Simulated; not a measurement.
The numbers below are computed, except where a source is named.
Initial-state core-level shifts of the hassium ion Hs3+ when its valence configuration changes from [Rn] 5f14 6d4 7s1. Level of theory: Dirac Kohn-Sham, LDA (Slater exchange, Perdew-Wang correlation), spin-unpolarised, spherical densities, finite nucleus; open shells are shared between the two j in proportion to 2j + 1; Fermi nuclear charge, rms radius 5.97 fm (estimated from 0.836 A^(1/3) + 0.57 fm) (a radial shooting solver on a logarithmic mesh with Libxc functionals). Shifts are changes of the shell-averaged eigenvalues in eV (positive: less bound); the change of the density at the nucleus, which sets a Mossbauer isomer shift, is in e/bohr^3, on a base of 2.448e+07.

valence                    3p       3d       4d       5d  density at nucleus
5f14 6d2 7s1 7p2       -8.523   -8.551   -8.475   -8.395                +492
5f12 6d4 7s1 7p2      -27.102  -27.104  -26.440  -23.643               +1874
5f13 6d2 7s1 7p3      -22.116  -22.149  -21.747  -20.302               +1471
5f13 6d4 7s2          -11.499  -11.501  -11.198   -9.906               +2336
5f13.5 6d4 7s1 7p0.5   -6.610   -6.610   -6.468   -5.836                +442
5f12 6d3 7s1 7p3      -31.594  -31.614  -30.888  -28.000               +2180
5f13.5 6d4 7s0.5 7p1   -7.520   -7.519   -7.380   -6.740                -264
5f12 6d2 7s2 7p3      -34.396  -34.437  -33.640  -30.671               +4247
5f12 6d6 7s1          -18.256  -18.228  -17.661  -14.998               +1344

Cost: 10 timed runs behind this took 0.19 to 0.21 s of wall time each (median 0.21 s), on one thread of Arm Neoverse V2. The hosts were shared with other jobs.
